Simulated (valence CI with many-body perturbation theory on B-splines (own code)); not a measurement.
# Which ion has this spectrum?

A relativistic CI+MBPT calculation for an atom or ion with 14 electrons gives these levels (eV):

```csv
J,Parity,E,g
0,even,0.0,
1,even,731.7,1.48
2,even,742.5,1.15
2,odd,949.1,1.50
1,odd,979.8,1.05
2,odd,997.9,0.75
1,odd,1055.3,0.89
2,odd,1185.2,1.28
3,odd,1187.5,1.10
1,even,1220.9,0.45
2,even,1230.1,1.10
3,even,1402.5,1.33
2,even,1419.6,1.03
2,even,1483.3,1.31
```

The energies are calculated, and their last digits are not significant.

(1) Which is it?
A. Ra74+
B. Rn72+
C. Fr73+
D. Ac75+

Answers

(1) B. Rn72+, ground level (3s^2 3p1/2^2) J=0.

Time and hardware: a run of the calculation behind this took 90 s of wall time on one thread of Arm Neoverse V2. The host was shared, so the time is rough.
